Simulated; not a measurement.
The structure below was handed to an optimiser as a first guess. SiH(Me)3 (intended: SMILES C[SiH](C)C), torsions set: C2-Si1-C3-H9 = 90 deg, C2-Si1-C4-H12 = 0 deg.

```xyz
14

Si     0.0607     0.2239     0.4643
C     -0.9231     1.3876    -0.6766
C      1.7723    -0.1185    -0.2922
C     -0.8883    -1.4130     0.6707
H      0.2313     0.8608     1.7847
H     -1.0806     0.9476    -1.6578
H     -1.9011     1.6126    -0.2604
H     -0.4042     2.3306    -0.8203
H      2.5050     0.6104     0.0415
H      2.1443    -1.1029    -0.0184
H      1.7390    -0.0747    -1.3768
H     -1.8197    -1.4094     0.1107
H     -1.1343    -1.5988     1.7120
H     -0.3011    -2.2564     0.3184
```
Charge 0, spin multiplicity 1.

What does the optimisation end at, by PBE0/def2-TZVP, restricted?

After 17 energy evaluations the energy has fallen by 2.93 kcal/mol and the intended bonds are there. The end point (C3v): minimum. The set torsions now read 59, -59°.

Final geometry:
```xyz
14

Si     0.0213     0.2097     0.4341
C     -0.8658     1.3688    -0.7425
C      1.7713    -0.1108    -0.1571
C     -0.9202    -1.4031     0.5993
H      0.0873     0.8593     1.7786
H     -0.9396     0.9319    -1.7424
H     -1.8799     1.5823    -0.3950
H     -0.3362     2.3207    -0.8315
H      2.3377     0.8208    -0.2342
H      2.3053    -0.7701     0.5320
H      1.7717    -0.5854    -1.1424
H     -1.9367    -1.2303     0.9621
H     -0.4250    -2.0777     1.3024
H     -0.9910    -1.9164    -0.3639
```

Bonds are judged by distance (1.2 times the sum of covalent radii, 1.32 for bridging hydrogen, 1.5 where pieces are held stiffly; atoms across a flat four-ring of two O, N, S or halogen bridges, and doubly bridged s-block atoms, are not joined).
